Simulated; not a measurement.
Starting geometry of a relaxation: Si(OEt)4, reference geometry (rough xTB geometry).

```xyz
33

C      0.2014    -2.0501     3.3922
C      0.2691    -0.7531     2.6003
O     -0.1430    -0.9969     1.2739
Si    -0.0053    -0.0007     0.0006
O     -0.6359    -0.7853    -1.2729
C     -1.9302    -1.3346    -1.3840
C     -2.1870    -1.7236    -2.8314
O     -0.7506     1.3807     0.4106
C     -0.8788     2.5527    -0.3628
C     -1.8631     3.4943     0.3132
O      1.5161     0.4008    -0.4024
C      2.5334    -0.4660    -0.8536
C      3.8578     0.2808    -0.8747
H      0.4899    -1.8699     4.4245
H      0.8691    -2.7886     2.9571
H     -0.8114    -2.4430     3.3679
H      1.2904    -0.3562     2.6004
H     -0.3888     0.0024     3.0418
H     -1.9989    -2.2114    -0.7318
H     -2.6709    -0.6013    -1.0461
H     -2.1434    -0.8445    -3.4692
H     -3.1673    -2.1833    -2.9245
H     -1.4290    -2.4280    -3.1636
H     -1.2264     2.2928    -1.3688
H      0.1053     3.0243    -0.4548
H     -1.9525     4.4123    -0.2607
H     -1.5187     3.7314     1.3161
H     -2.8401     3.0235     0.3868
H      2.2756    -0.8219    -1.8563
H      2.5942    -1.3355    -0.1901
H      4.1158     0.6130     0.1275
H      4.6440    -0.3689    -1.2479
H      3.7793     1.1538    -1.5172
```
Charge 0, spin multiplicity 1.

Problem. What does the optimisation end at, by PBE0/def2-SVP, restricted as run?

Solution. After 25 energy evaluations the energy has fallen by 0.133 eV and the intended bonds are there, in a shape that is tetrahedral. The end point (S4): very flat minimum (lowest mode 16 cm⁻¹; its symmetry is not resolved).

Final distances Si4–O3 1.644 Å, Si4–O5 1.644 Å, Si4–O8 1.644 Å, Si4–O11 1.644 Å; angles at Si4 107, 107, 107, 107, 115, 115°.

Another start of this set ends 0.009 eV lower at this level (tetrahedral; that end against this one: another conformation, C–C–O–Si torsions 83/162/163/164° against 165°; C1). Bonds are judged by distance (1.2 times the sum of covalent radii, 1.32 for bridging hydrogen, 1.5 where pieces are held stiffly; atoms across a flat four-ring of two O, N, S or halogen bridges, and doubly bridged s-block atoms, are not joined).
